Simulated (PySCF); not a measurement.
Method: PBE-D3(BJ)/def2-TZVP // PBE0-D4/def2-SVP in PySCF 2.14.0. Gas-phase values, no solvent. One relaxed conformer stands for a flexible species; it need not be the lowest. Excitations are Tamm–Dancoff values on a coarser integration grid. The basis has no diffuse functions, so Rydberg states are missing or too high.

Reference species: [In(H)3(CH3CN)] (neutral, multiplicity 1).

- S1 excitation (TDA) = 4.52 eV
- S1 oscillator strength = 0.000
- HOMO = -5.97 eV

After one change: the S1 excitation (TDA) increases by 0.20 eV; the S1 oscillator strength stays essentially unchanged; the HOMO falls by 0.38 eV.

### Question
Which change was made? The new species is one of these.
A) [In(H)3(pyridine)]
B) [In(H)3(H2O)]
C) [In(H)3(NH3)]
D) [In(H)3(O(CH3)2)]

### Answer
B, [In(H)3(H2O)]
